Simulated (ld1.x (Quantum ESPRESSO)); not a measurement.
# Building the TM potential for Ag (LDA (PZ), scalar-relativistic).

Ag (Z = 47), norm-conserving Troullier–Martins (Kleinman–Bylander form), made with ld1.x (Quantum ESPRESSO) 7.5 (LDA (PZ), scalar-relativistic). Core [Kr], reference 4d10 5s0 5p1. Waves: 5s (bound, empty): rc 2.45 bohr; 5p (bound): rc 3.30 bohr; 4d (bound): rc 1.50 bohr. Local part: the d channel. Core correction: a·sin(br)/r model core, default radius (core density twice the valence density).

All-electron outer shells of the reference configuration (LDA (PZ), scalar-relativistic, ld1.x):

| shell | level (eV) | outermost node (bohr) | outermost maximum (bohr) |
| --- | --- | --- | --- |
| 4s | -97.04 | 0.44 | 0.82 |
| 4p | -60.65 | 0.44 | 0.87 |
| 4d | -9.59 | 0.43 | 1.04 |
| 5s | -6.06 | 1.11 | 2.43 |
| 5p | -1.86 | 1.25 | 3.45 |

What the tests gave:

| Property | Result |
| --- | --- |
| Cutoffs needed | 70 Ry and 110 Ry (the cutoffs (Ry, on a coarse ladder) from which the occupation-weighted sum of valence levels, in a spherical-Bessel basis at the reference potential, stays within 10 and 1 mRy of its value at 400 Ry) |
| Ghost test | ghost states, extra bound levels that the all-electron valence spectrum of the same l lacks: s at -133.9 eV, p at -40.8 eV; a true bound ghost makes a file unfit for plane-wave use (spherical-Bessel basis up to 400 Ry, 20 bohr box) |
| Largest excitation error | -873 meV (all-electron minus pseudo) for 4d7 5s0 5p0, out of 7 test configurations |

Generation and tests took about 2.4 s on one core of a shared server CPU.
